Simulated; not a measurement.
Pu XIII, 82 electrons, occupied as [Hg] 6p2.

All-electron calculation, Dirac Kohn-Sham, LB94 model potential, spin-unpolarised, spherical densities, finite nucleus; open shells fill j = l - 1/2 first; Fermi nuclear charge, rms radius 5.8948 fm. Program: a radial shooting solver on a logarithmic mesh with Libxc functionals.

Energy parts (eV):
kinetic: 1000597.02
electron-nucleus: -2077279.91
Hartree: 283666.53
(The LB94 potential has no energy functional, so no total or exchange-correlation energy is given.)

Orbitals (lengths in bohr, moments of r in powers of bohr; r(max) is where P^2 peaks; r(90%) holds 90 % of the orbital's charge):
| orbital | occ. | eigenvalue (eV) | r(max) | <r^4> | r(90%) | <r^2> |
|---|---|---|---|---|---|---|
| 1s1/2 | 2 | -122446.4 | 0.007811 | 1.741e-07 | 0.0245 | 0.0002459 |
| 2s1/2 | 2 | -23250.07 | 0.04694 | 0.00002331 | 0.0865 | 0.003606 |
| 2p1/2 | 2 | -22487.59 | 0.03323 | 0.00001318 | 0.0747 | 0.002465 |
| 2p3/2 | 4 | -18196.37 | 0.04246 | 0.00002587 | 0.0887 | 0.003627 |
| 3s1/2 | 2 | -6075.980 | 0.1327 | 0.0008273 | 0.210 | 0.02333 |
| 3p1/2 | 2 | -5718.639 | 0.1225 | 0.0006962 | 0.202 | 0.02087 |
| 3p3/2 | 4 | -4725.134 | 0.1407 | 0.001135 | 0.228 | 0.02693 |
| 3d3/2 | 4 | -4147.673 | 0.1080 | 0.0007143 | 0.204 | 0.02015 |
| 3d5/2 | 6 | -3948.307 | 0.1129 | 0.0008207 | 0.211 | 0.02176 |
| 4s1/2 | 2 | -1723.345 | 0.2951 | 0.01668 | 0.443 | 0.1080 |
| 4p1/2 | 2 | -1559.802 | 0.2905 | 0.01682 | 0.445 | 0.1072 |
| 4p3/2 | 4 | -1299.045 | 0.3258 | 0.02609 | 0.496 | 0.1340 |
| 4d3/2 | 4 | -1035.015 | 0.3133 | 0.02694 | 0.502 | 0.1325 |
| 4d5/2 | 6 | -987.2232 | 0.3233 | 0.03035 | 0.517 | 0.1409 |
| 4f5/2 | 6 | -640.6460 | 0.2728 | 0.03062 | 0.519 | 0.1319 |
| 4f7/2 | 8 | -627.8289 | 0.2773 | 0.03242 | 0.526 | 0.1360 |
| 5s1/2 | 2 | -544.5825 | 0.6057 | 0.2799 | 0.893 | 0.4481 |
| 5p1/2 | 2 | -479.0625 | 0.6206 | 0.3268 | 0.930 | 0.4807 |
| 5p3/2 | 4 | -412.7150 | 0.6923 | 0.5012 | 1.03 | 0.5968 |
| 5d3/2 | 4 | -314.4818 | 0.7392 | 0.7478 | 1.15 | 0.7171 |
| 5d5/2 | 6 | -304.1267 | 0.7613 | 0.8367 | 1.18 | 0.7594 |
| 5f5/2 | 0 | -193.6771 | 0.8879 | 2.033 | 1.49 | 1.148 |
| 5f7/2 | 0 | -191.8038 | 0.8996 | 2.126 | 1.50 | 1.176 |
| 6s1/2 | 2 | -230.8940 | 1.204 | 3.928 | 1.72 | 1.706 |
| 6p1/2 | 2 | -206.8693 | 1.272 | 4.978 | 1.83 | 1.916 |
| 6p3/2 | 0 | -188.5633 | 1.401 | 7.039 | 1.99 | 2.286 |
| 7s1/2 | 0 | -130.5811 | 2.151 | 31.70 | 2.89 | 4.908 |

The highest occupied level is 6p1/2 at -206.87 eV. For comparison, the ionisation energy in NIST's Atomic Spectra Database is 200 eV (theoretical). In exact Kohn-Sham theory the highest level is minus the ionisation energy; the functional's error, spin-orbit coupling or QED terms that a run lacks, the filling of open shells and the uncertainty of a tabulated value can all part the two.

Beside tabulated values, note that spin-unpolarised runs miss the spin-polarisation part of the exchange energy of open shells.

The calculation behind this took 0.19 s of wall time on one thread (processor not recorded).
